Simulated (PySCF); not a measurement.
Input for PySCF:
```python
from pyscf import gto, scf, dft

mol = gto.M(
    atom='''
N     3.02034350   -0.51441754    0.17174311
C     1.88254636   -0.32063071    0.10704556
C     0.53601575   -0.09129290    0.03047899
C     0.06218357    1.19785483   -0.30225433
C    -1.29615393    1.41172199   -0.37506867
C    -2.18724210    0.37252574   -0.12437121
C    -1.72236910   -0.89761451    0.20342907
C    -0.37028779   -1.14537927    0.28473488
H     4.00294435   -0.68177172    0.22761587
H     0.76320676    1.99484094   -0.49427802
H    -1.66768975    2.39248681   -0.62835944
H    -3.24955905    0.55345697   -0.18477679
H    -2.42224924   -1.69589837    0.39579687
H     0.00278583   -2.12530293    0.53783397
''',
    basis='3-21g',
    charge=1,
    verbose=4,
)

mf = dft.RKS(mol)
mf.xc = 'tpss'
mf.kernel()
```

### Question
What does this run give for the nuclear repulsion energy, total energy, HOMO-LUMO gap, number of basis functions, HOMO energy, Mulliken (on the basis functions themselves) charges in atom order?

### Answer

* **nuclear repulsion energy**: 311.7592 Eh
* **total energy**: -323.0938 Eh
* **HOMO-LUMO gap**: 3.75 eV
* **number of basis functions**: 84
* **HOMO energy**: -11.28 eV
* **Mulliken (on the basis functions themselves) charges in atom order**: N1 -0.78, C2 0.78, C3 -0.02, C4 -0.13, C5 -0.18, C6 -0.16, C7 -0.18, C8 -0.13, H9 0.45, H10 0.26, H11 0.28, H12 0.28, H13 0.28, H14 0.26
